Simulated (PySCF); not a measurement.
Calculation: PBE-D3(BJ)/def2-TZVP // PBE0-D4/def2-SVP (PySCF 2.14.0). Gas-phase values, no solvent. One relaxed conformer stands for a flexible species; it need not be the lowest. Excitations are Tamm–Dancoff values on a coarser integration grid. The basis has no diffuse functions, so Rydberg states are missing or too high.

Reference species (SMILES): `[In]([N](C)C)([N](C)C)[O]C` (neutral, multiplicity 1).

| Quantity | Value |
|---|---|
| HOMO–LUMO gap | 2.57 eV |
| S1–T1 gap (TDA) | 0.33 eV |

Changed species: `C[O][In]([O]C)[N](C)C` (1 of 3 OCH3 replaced by N(CH3)2; the reference has 2 of 3 OCH3 replaced by N(CH3)2).

**Question.** Give the shifts of the HOMO–LUMO gap and S1–T1 gap (TDA).

**Answer.** the HOMO–LUMO gap drops by 0.04 eV, to 2.53 eV; the S1–T1 gap (TDA) is nearly the same.
